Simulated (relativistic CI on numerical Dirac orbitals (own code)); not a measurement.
**Electric-dipole transitions in Ts114+**

These numbers are calculated, not measured: Dirac-Coulomb-Breit CI, separate exchange-only KLI orbitals for each configuration, a model potential for QED, unscaled Slater integrals (own radial code, finite nucleus).

CI space (outside the closed core 1s2): 2s, 2p, 3s, 3p, 3d, 4s, 4p, 4d, 4f, 5s, 5p, 5d, 5f, 5g, 6s, 6p, 6d. Levels of other configurations are missing.

| λ vac (nm) | Lower | Upper | A (s⁻¹) | log gf | S velocity/length |
| --- | --- | --- | --- | --- | --- |
| 0.03027 | 2p 2P°_1/2 [2] | 3d 2D_3/2 [7] | 1.22e+16 | -0.17 | 1.00 |
| 0.03483 | 2p 2P°_3/2 [3] | 4d 2D_5/2 [14] | 3.62e+15 | -0.40 | 1.00 |
| 0.04635 | 2p 2P°_3/2 [3] | 3d 2D_5/2 [8] | 1.09e+16 | 0.33 | 1.00 |
| 0.08118 | 2s 2S_1/2 [1] | 2p 2P°_3/2 [3] | 1.67e+15 | -0.18 | 1.01 |
| 0.08920 | 3d 2D_3/2 [7] | 5f 2F°_5/2 [20] | 8.59e+14 | -0.21 | 1.00 |
| 0.09467 | 3d 2D_5/2 [8] | 5f 2F°_7/2 [23] | 7.98e+14 | -0.07 | 1.00 |
| 0.12723 | 3p 2P°_3/2 [6] | 4d 2D_5/2 [14] | 1.19e+15 | 0.24 | 1.00 |
| 0.12725 | 3d 2D_3/2 [7] | 4f 2F°_5/2 [13] | 2.45e+15 | 0.55 | 1.00 |
| 0.13737 | 3d 2D_5/2 [8] | 4f 2F°_7/2 [15] | 2.39e+15 | 0.73 | 1.00 |
| 0.16526 | 3p 2P°_3/2 [6] | 4s 2S_1/2 [9] | 8.06e+14 | -0.18 | 1.01 |
| 0.27318 | 4p 2P°_3/2 [11] | 5d 2D_5/2 [21] | 2.39e+14 | 0.20 | 1.00 |
| 0.27326 | 4d 2D_3/2 [12] | 5f 2F°_5/2 [20] | 4.30e+14 | 0.46 | 1.00 |
| 0.27368 | 3s 2S_1/2 [4] | 3p 2P°_3/2 [6] | 2.74e+14 | 0.09 | 1.01 |
| 0.27495 | 3p 2P°_1/2 [5] | 3d 2D_3/2 [7] | 2.00e+14 | -0.04 | 1.00 |
| 0.29198 | 4f 2F°_5/2 [13] | 5g 2G_7/2 [22] | 7.45e+14 | 0.88 | 1.00 |
| 0.29204 | 4d 2D_5/2 [14] | 5f 2F°_7/2 [23] | 4.51e+14 | 0.66 | 1.00 |
| 0.30068 | 4f 2F°_7/2 [15] | 5g 2G_9/2 [24] | 7.41e+14 | 1.00 | 1.00 |
| 0.36324 | 4p 2P°_3/2 [11] | 5s 2S_1/2 [16] | 2.59e+14 | 0.01 | 1.01 |
| 0.50355 | 5p 2P°_3/2 [18] | 6d 2D_5/2 [29] | 6.87e+13 | 0.20 | 1.00 |
| 0.66677 | 4s 2S_1/2 [9] | 4p 2P°_3/2 [11] | 6.57e+13 | 0.24 | 1.01 |
| 0.66848 | 4p 2P°_1/2 [10] | 4d 2D_3/2 [12] | 5.91e+13 | 0.20 | 1.01 |
| 0.68036 | 5d 2D_3/2 [19] | 6p 2P°_1/2 [26] | 6.67e+13 | -0.03 | 1.01 |
| 0.68056 | 5p 2P°_3/2 [18] | 6s 2S_1/2 [25] | 1.00e+14 | 0.14 | 1.01 |
| 1.3351 | 5s 2S_1/2 [16] | 5p 2P°_3/2 [18] | 2.10e+13 | 0.35 | 1.01 |
| 1.3374 | 5p 2P°_1/2 [17] | 5d 2D_3/2 [19] | 2.02e+13 | 0.34 | 1.01 |
| 2.3536 | 6s 2S_1/2 [25] | 6p 2P°_3/2 [27] | 8.19e+12 | 0.43 | 1.02 |
| 2.3568 | 6p 2P°_1/2 [26] | 6d 2D_3/2 [28] | 8.08e+12 | 0.43 | 1.03 |
| 3.2362 | 4p 2P°_3/2 [11] | 4d 2D_5/2 [14] | 7.26e+11 | -0.16 | 0.97 |
| 6.3060 | 5p 2P°_3/2 [18] | 5d 2D_5/2 [21] | 2.71e+11 | -0.01 | 0.98 |
| 10.915 | 6p 2P°_3/2 [27] | 6d 2D_5/2 [29] | 1.15e+11 | 0.09 | 1.00 |

Terms are leading LS components. Brackets give the number of a level in order of energy, since labels repeat. The list gives strong lines, with weight on those to low levels. Levels whose partners in the same complex of configurations lie outside the list can be far off, and so can their lines. Rates are taken at the computed energies, electric ones in the length gauge. A velocity-to-length ratio far from 1 marks an uncertain rate.

At this charge energies of transitions that change n are usually good to better than 1 %, and those within a shell (Δn = 0) to a few per cent.

(1) From the table, what is the radiative lifetime of 4d 2D_5/2?

## Answers

(1) The listed rates from this level add up to about 4.81e+15 s⁻¹, 97 % of its decay; with all channels τ = 2.02e-16 s.

Timing: the calculation behind this took 1.4 s of wall time on one thread (processor not recorded).
